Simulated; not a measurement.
Q: The lawrencium ion Lr2+, [Rn] 5f14 7s1. All-electron calculation, non-relativistic Kohn-Sham, exchange-only B88, spin-polarised, spherical densities, point nucleus. Program: a radial shooting solver on a logarithmic mesh with Libxc functionals. Every spin shell is full or empty, so the densities are truly spherical. Functionals are evaluated on that one density, not self-consistently. Rank these exchange functionals by their error against the exact value of the orbitals, and give that value: LDA, PBE, RPBE, PW86, WC, AM05, SOGGA, B86b, G96, EV93, SCAN, r2SCAN, MS2, MVS.

A: Exact: -519.442 hartree. From best to worst, with 100 (|E| - |E exact|)/|E exact| (equal figures are ties): B86b +0.01, SCAN +0.01, MVS +0.05, RPBE -0.20, r2SCAN -0.22, PBE -0.30, PW86 -0.44, G96 +0.51, WC -0.53, EV93 -0.54, MS2 -0.65, SOGGA -1.59, AM05 -3.20, LDA -3.36.

The calculation behind this took 0.51 s on one thread (processor not recorded).
